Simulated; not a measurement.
Cartesian coordinates (Å):
```xyz
53

B      0.0427     0.0404    -0.1407
Si    -0.9235    -1.0910     1.3074
Si    -1.1641     1.2712    -1.1926
Si     1.2372    -1.1489    -1.2522
Si     0.9838     1.0772     1.3835
Si    -2.9287    -1.9230     0.2646
Si    -2.0530     0.2946    -3.1710
Si    -1.9842    -0.2446     3.2499
Si    -3.1107     2.0672    -0.1180
Si     0.2145    -3.1019    -2.1447
Si     0.0455    -3.1195     2.0276
Si    -0.3137     3.2670    -2.1358
Si    -0.0044     2.9787     2.3793
Si     3.1827    -2.1477    -0.3480
Si     2.0190    -0.1354    -3.2393
Si     2.1974     0.0165     3.1168
Si     2.7999     2.1083     0.2168
H     -2.8604    -3.4277     0.2846
H     -3.0999    -1.4383    -1.1449
H     -4.1079    -1.4872     1.0931
H     -1.5709    -1.1159    -3.3834
H     -1.6678     1.1085    -4.3796
H     -3.5593     0.2691    -3.0962
H     -1.0533     0.2471     4.3230
H     -2.9847     0.8258     2.9157
H     -2.7306    -1.4417     3.7842
H     -2.8311     2.8841     1.1148
H     -3.8445     2.9420    -1.1023
H     -4.0289     0.9389     0.2737
H      1.0262    -4.3120    -1.7565
H      0.1692    -3.0390    -3.6491
H     -1.1862    -3.3056    -1.6349
H      1.2809    -2.9738     2.8692
H      0.3379    -4.0104     0.8516
H     -1.0265    -3.7715     2.8646
H      0.1211     4.2814    -1.1123
H      0.8258     3.0070    -3.0838
H     -1.4573     3.8575    -2.9219
H      1.0797     3.5457     3.2611
H     -0.3605     4.0023     1.3384
H     -1.2068     2.6936     3.2324
H      4.2120    -1.1683     0.1459
H      3.7946    -2.9338    -1.4806
H      2.8780    -3.1110     0.7669
H      2.8785     1.0732    -2.9828
H      2.8427    -1.1536    -3.9861
H      0.8699     0.2792    -4.1205
H      3.0620     1.1064     3.6992
H      3.0930    -1.0683     2.5889
H      1.3321    -0.5395     4.2131
H      3.4517     3.0362     1.2121
H      3.7937     1.0854    -0.2468
H      2.2965     2.9024    -0.9518
```
Charge 0, spin multiplicity 2.

### Question
What is the computed vertical electron affinity (Delta-SCF), highest occupied spin orbital, total energy and dipole moment (PBE-D3(BJ)/def2-SVP)?

### Answer

The vertical electron affinity (Delta-SCF) comes out as 3.75 eV. The highest occupied spin orbital is -5.86 eV, the total energy comes out as -4674.4375 Ha and the dipole moment is 1.40 D.
